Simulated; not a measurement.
`C[B](C)[GeH3]` + `FC1CC1` → `F[C@H]1C[C@@H]1[GeH3]` + `CBC`  (formal exchange of groups at a Ge–B bond)

Calculated with an electronic-structure code (gas phase, PBE0-D4/def2-TZVP geometries, no zero-point term in ΔE). CBS: MP2 limit from def2 TZ/QZ plus the TZ coupled-cluster correction, frozen cores. For Ge outer-core shells are correlated without core-valence functions, which leaves a few kJ/mol of doubt a bond. Scalar relativity is left out up to krypton.

```
                species  CCSD(T)/CBS(def2) energy (Eh)
        `C[B](C)[GeH3]`                    -2182.42384
               `FC1CC1`                     -216.91305
`F[C@H]1C[C@@H]1[GeH3]`                    -2294.22158
                  `CBC`                     -105.11307
```

(1) Work out ΔE.

Largest T1 diagnostic among the species: 0.011.

Answers

(1) ΔE = (-2294.22158) + (-105.11307) − (-2182.42384) − (-216.91305) = 0.00224 Eh = +1.4 kcal/mol.

Wall times of runs on species here: PBE0-D4/def2-TZVP vibrational analysis (3 runs), 61 s to 2.8 min each. They ran on 2 to 4 threads (processor not recorded). Development build of the program.
